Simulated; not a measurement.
Ideal-gas functions of `[OH][GeH2][SeH]` at 500 K and 1 bar, from a frequency run at PBE0-D4/def2-TZVP.

Molar mass 171.6 g/mol, point group C1 (symmetry number 1), electronic degeneracy 1, moments of inertia 42.828, 281.498, 313.307 u Å². Harmonic wavenumbers (cm⁻¹, unscaled): 146, 187, 256, 292, 448, 628, 693, 714, 780, 855, 948, 2150, 2191, 2446, 3888.

Use S(trans) = R[1.5 ln M + 2.5 ln T − 1.1517]; rotational temperatures θ = 24.2544 K / I; S(rot) = R[ln(√π/σ · √(T³/θAθBθC)) + 1.5]; for each mode x = 1.438777 ν̃/T, S = R[x/(eˣ − 1) − ln(1 − e⁻ˣ)] and H = RT x/(eˣ − 1); 1 cm⁻¹ = 0.0119627 kJ/mol; R = 8.31446 J/(mol·K).

Question: By hand: the entropy, in J/(mol·K).

Answer: Translation 183.8. Rotation: θ = 0.5663, 0.0862, 0.0774 K, giving 117.9. Vibration, mode by mode: 15.59, 13.57, 11.04, 10.00, 6.76, 4.44, 3.83, 3.65, 3.14, 2.65, 2.15, 0.12, 0.11, 0.06, 0.00, in all 77.1. Electronic 0.0. Sum 378.8 J/(mol·K).

Question: By hand: H − E and G − E in kJ/mol, counted from the electronic energy.

Answer: Zero-point energy ½ × 16622 × 0.0119627 = 99.4; thermal vibration 21.0; translation, rotation and pV give 4 RT = 16.6. H − E = 137.0 kJ/mol, and G − E = 137.0 − 500 × 378.8/1000 = -52.4 kJ/mol.

Vibration gives 20 % of the entropy, 15.6 J/(mol·K) of it from the mode under 150 cm⁻¹: soft modes count most, and the harmonic formula is weakest for them. The sum counts one conformer and one mirror image; others add a mixing term.

Wall times of runs on this molecule (7 atoms): PBE0-D4/def2-TZVP relaxation, 45 s; PBE0-D4/def2-TZVP vibrational analysis, 2.4 min. They ran on 2 threads of Arm Neoverse V1. The hosts were shared with other jobs. The program was a development build.
